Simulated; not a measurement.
Question: Species: neutral roentgenium. Configuration: [Rn] 5f14 6d10 7s1 (a chosen configuration; the ground configuration is not known). All-electron calculation, scalar-relativistic Kohn-Sham, PBE, spin-polarised, spherical densities, finite nucleus; open shells are filled with parallel spins first (spin-orbit coupling, left out, can overturn this in heavy ions); Fermi nuclear charge, rms radius 6.05 fm (estimated from 0.836 A^(1/3) + 0.57 fm). Program: a radial shooting solver on a logarithmic mesh with Libxc functionals. Some entries of the table are withheld. Estimate them.

orbital  occ.  eigenvalue (eV)  <r^2> (bohr^2)  <1/r> (bohr^-1)
1s up       1        -187480.3       0.0001453            182.7
1s down     1        -187480.3       0.0001453            182.7
2s up       1        -37987.11        0.002114            43.15
2s down     1        -37987.11        0.002114            43.15
2p up       3        -28732.35        0.002181            30.99
2p down     3        -28732.34        0.002181            30.99
3s up       1        -10147.85         0.01374            15.41
3s down     1        -10147.84         0.01374            15.41
3p up       3        -7675.368         0.01639            12.12
3p down     3        -7675.361         0.01639            12.12
3d up       5        -6143.154         0.01399            10.92
3d down     5        -6143.148         0.01399            10.92
4s up       1        -2876.116         0.06143            6.739
4s down     1        -2876.107         0.06143            6.739
4p up       3        -2075.800         0.07744            5.502
4p down     3        -2075.789         0.07744            5.502
4d up       5        -1492.651         0.08355            4.924
4d down     5        -1492.639         0.08355            4.924
4f up       7        -947.0542         0.07576            4.566
4f down     7        -947.0428         0.07576            4.566
5s up       1        -732.7575          0.2380            3.186
5s down     1        -732.7447          0.2380            3.186
5p up       3        -467.4464          0.3188            2.612
5p down     3        -467.4303          0.3188            2.612
5d up       5        -256.3561          0.4112            2.227
5d down     5        -256.3319          0.4112            2.227
6s up       1        -125.8110           1.008            1.436
6s down     1        -125.7853           1.007            1.436
5f up       7         -63.1196             (1)            1.779
5f down     7         -63.0904             (2)            1.779
6p up       3              (3)           1.614            1.095
6p down     3              (4)           1.608            1.097
7s up       1          -8.6093           7.518              (5)
7s down     0          -7.9828           7.614              (6)
6d up       5          -6.5372           4.138           0.7002
6d down     5          -6.1515           4.079           0.7063

Answer: 
(1) 5f up <r^2> (bohr^2): 0.6213
(2) 5f down <r^2> (bohr^2): 0.6210
(3) 6p up eigenvalue (eV): -56.1270
(4) 6p down eigenvalue (eV): -56.0556
(5) 7s up <1/r> (bohr^-1): 0.4943
(6) 7s down <1/r> (bohr^-1): 0.4935

The run behind this took 0.57 s of wall time on one thread (processor not recorded).
